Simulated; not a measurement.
Reactions of `C[SiH](N)[GeH3]`.

Gas-phase electronic energies from the program, PBE0-D4/def2-TZVP geometries. CCSD(T)/CBS adds triple-zeta CCSD(T) − MP2 to the extrapolated MP2 energy (def2 sets, frozen cores). This one scheme is used for every species, atoms too. For atomizations the MP2-based limit and the directly extrapolated one differ by several kJ/mol either way, and by 10 to 25 for some Ge, Se and Sn compounds, so smaller differences from it don't rank the levels. Double bonds are as drawn, so ΔE can hold a change between cis and trans. Functionals use def2-TZVPP. No spin–orbit coupling; open shells (•) take unrestricted orbitals. Spin–orbit coupling would lower the free atoms: a little for C, Si; clearly for Ge. Elements past krypton have def2 core potentials. Bonds to Ge, I, Se, Te are less sure, by a few kJ/mol each and by 10 to 20 or more in all where they break to atoms, as the def2 sets lack core-valence functions. Scalar relativity is left out up to krypton. Each species was taken in one conformer, which may not be the lowest.

| reaction | B2PLYP (kcal/mol) |
| --- | --- |
| `C[SiH](N)[GeH3]` → `C[N]([SiH3])[GeH3]` | 21.2 |
| `C[SiH](N)[GeH3]` + HI → `C[SiH](N)I` + GeH₄ | -22.6 |
| `C[SiH](N)[GeH3]` + HCl → `N[SiH](Cl)[GeH3]` + CH₄ | -28.6 |
| `C[SiH](N)[GeH3]` + `C/C(Cl)=C\O` → `C/C(O)=C(\C)Cl` + `N[SiH2][GeH3]` | 2.5 |
| `C[SiH](N)[GeH3]` → `[CH3][GeH3]` + `N[SiH]` | 40.8 |
| `C[SiH](N)[GeH3]` + `CC(F)I` → `C[SiH](N)I` + `C[CH](F)[GeH3]` | -24.6 |
| `C[SiH](N)[GeH3]` + H₂Te → `C[SiH](N)[TeH]` + GeH₄ | -13.2 |
| `C[SiH](N)[GeH3]` + H₂Se → `[GeH3][SeH]` + `C[SiH2]N` | -11.0 |
| `C[SiH](N)[GeH3]` → C• + Ge• + 9 H• + N• + Si• | 997.0 |
| `C[SiH](N)[GeH3]` + `N=C1O[SiH2]1` → `[GeH3]/[N]=C1\O[SiH2]1` + `C[SiH2]N` | -0.9 |

Q: Give the CCSD(T)/CBS values in the same order. (Estimate.)

A: The calculation gave: 21.6, -22.9, -27.7, 2.5, 43.6, -25.0, -13.9, -9.7, 1012.3, 0.5 kcal/mol.

Largest T1 diagnostic: 0.017, for `N=C1O[SiH2]1`.

Wall times of runs on species here (2 to 13 atoms): PBE0-D4/def2-TZVPP single point (22 runs), 0.2 to 20 s each on 2 to 4 threads, plus one NVIDIA H100 GPU for one of the runs; PBE0-D4/def2-TZVP vibrational analysis (19 runs), 1.5 s to 9.5 min each on 2 to 4 threads. They ran on various AMD EPYC, Arm Neoverse and Intel Xeon processors (where recorded). Some hosts and some GPUs were shared with other jobs. The program was a development build.
